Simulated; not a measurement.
# Match the barriers

Saddle point of C2H6BCl, singlet (C₂H₆BCl ([CH3][B]([CH3])[Cl]) → C₂H₅B ([CH2][B][CH3]) + HCl; bonds formed: Cl2–H4; bonds broken: B1–Cl2, C3–H4), PBE0-D4/def2-TZVP structure:

| atom | x (Å) | y (Å) | z (Å) |
| --- | --- | --- | --- |
| B1 | -0.1890 | 0.0993 | 0.0722 |
| Cl2 | -0.0307 | -1.0960 | -2.0220 |
| C3 | -0.4203 | 1.3678 | -0.5049 |
| H4 | 0.3327 | 0.2045 | -1.5183 |
| C5 | 0.2725 | -0.9147 | 1.1198 |
| H6 | -0.9779 | 1.5837 | -1.4068 |
| H7 | -0.1177 | 2.2438 | 0.0669 |
| H8 | -0.4828 | -1.6909 | 1.2677 |
| H9 | 1.2109 | -1.4016 | 0.8497 |
| H10 | 0.4023 | -0.3958 | 2.0755 |

Computed with an electronic-structure code (basis: def2-TZVPP, with def2-QZVPP for the basis limit); correlated methods freeze the cores. Extrapolation: Hartree–Fock as exp(−7.88 √X), correlation as X^−2.97. Four methods, as single points on the PBE0-D4 structures, gave these electronic barriers from the start structure: 271.7, 301.8, 313.1, 359.9 kJ/mol.

Q: The methods were, in alphabetical order, HF, MP2, PBE0-D4, SPW92. Which gave which? (A judgement: the text doesn't fix the answer.)

A: Computed: SPW92 271.7; PBE0-D4 301.8; MP2 313.1; HF 359.9 kJ/mol. For comparison, CCSD(T) at an estimated basis limit (MP2 extrapolated from triple and quadruple zeta, plus CCSD(T) − MP2 in triple zeta) gives 311.2 kJ/mol.

T1 diagnostic: at most 0.012.

Labels in which every atom is bracketed show which atoms are joined, not bond orders.

For scale, one of the runs: CCSD(T)/def2-TZVPP, 219 basis functions, launched by `dft run in.yaml --threads 4 --pin off --events-out ev --progress --plain --max-ram 9574MiB`. The run took 57 s on 4 CPU threads of an Arm Neoverse V1 (shared host), with 3.4 GiB of host memory at its peak.
